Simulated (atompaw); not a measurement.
# Au (Z = 79) PAW (atompaw): all-electron and pseudo phase curves

```
Element                 : gold (Au)
Generator               : atompaw 4.2.0.5
Type                    : PAW
Functional              : PBE
Relativity              : scalar-relativistic
Frozen core             : [Kr] 4d10
Valence charge          : 33
Reference configuration : 4f14 5s2 5p6 5d10 6s1 6p0
Partial waves           : 5s (bound): rc 1.25 bohr; 6s (bound): rc 2.35 bohr; 5p (bound): rc 1.95 bohr; 6p (bound, empty): rc 1.55 bohr; 5d (bound): rc 2.35 bohr; 5d channel at 0.8 Ry: rc 2.35 bohr; 4f (bound): rc 0.95 bohr; 4f channel at -5.4 Ry: rc 0.95 bohr
Local potential         : troulliermartins scheme with l = 4 at 0 Ry, radius 1.80 bohr
Core correction         : smooth core density matched at 1.45 bohr
Augmentation charge     : sinc compensation charge, radius 2.05 bohr; PAW radius 2.35 bohr; waves and projectors: custom polynom gramschmidtortho
```

The phase is arctan(r·u′/u) with u = r·R(r), unwrapped; energies in Ry, scanned from -10 to 5 Ry. A pole is an energy at which the radial function vanishes at the test radius. The pseudo phase is shifted by a multiple of π to meet the all-electron one at the reference energy, and phase errors are pseudo minus all-electron; the curves can meet again beyond the range given. Levels narrower than the energy grid can be missing from the lists of poles.

| channel | radius (bohr) | reference energy (Ry) | poles, all-electron | poles, pseudo | unbroken range about the reference energy with phases within 0.05 rad | phase error 1 Ry above the reference energy (rad) |
| --- | --- | --- | --- | --- | --- | --- |
| s | 2.36 | -0.42 | -7.94, 2.54 | -7.94, 2.26 | below 3.1 | -0.007 |
| p | 2.36 | -0.06 | -4.32, 4.62 | -4.32, 4.67 | the whole range | +0.003 |
| d | 2.36 | -0.51 | 0.04 | 0.04 | the whole range | -0.000 |
| f | 2.36 | -5.96 | -5.98, 4.45 | -5.98, 4.51 | the whole range | -0.000 |

Phases in the d channel:

| E (Ry) | all-electron | pseudo |
| --- | --- | --- |
| -10.00 | 1.437 | 1.437 |
| -9.52 | 1.433 | 1.433 |
| -9.04 | 1.430 | 1.430 |
| -8.56 | 1.426 | 1.426 |
| -8.08 | 1.421 | 1.421 |
| -7.60 | 1.417 | 1.417 |
| -7.12 | 1.411 | 1.411 |
| -6.64 | 1.406 | 1.406 |
| -6.16 | 1.399 | 1.399 |
| -5.68 | 1.392 | 1.392 |
| -5.20 | 1.383 | 1.383 |
| -4.72 | 1.373 | 1.373 |
| -4.24 | 1.361 | 1.361 |
| -3.76 | 1.347 | 1.347 |
| -3.28 | 1.328 | 1.328 |
| -2.80 | 1.303 | 1.303 |
| -2.32 | 1.266 | 1.266 |
| -1.84 | 1.205 | 1.205 |
| -1.36 | 1.070 | 1.070 |
| -0.88 | 0.476 | 0.476 |
| -0.40 | -1.250 | -1.250 |
| 0.08 | -1.585 | -1.585 |
| 0.56 | -1.702 | -1.702 |
| 1.04 | -1.782 | -1.782 |
| 1.52 | -1.860 | -1.860 |
| 2.00 | -1.960 | -1.960 |
| 2.48 | -2.121 | -2.121 |
| 2.96 | -2.438 | -2.438 |
| 3.44 | -3.111 | -3.113 |
| 3.92 | -3.858 | -3.861 |
| 4.40 | -4.231 | -4.232 |
| 4.88 | -4.407 | -4.408 |

The atompaw run behind this needed 13 s of wall time on one thread (processor not recorded).
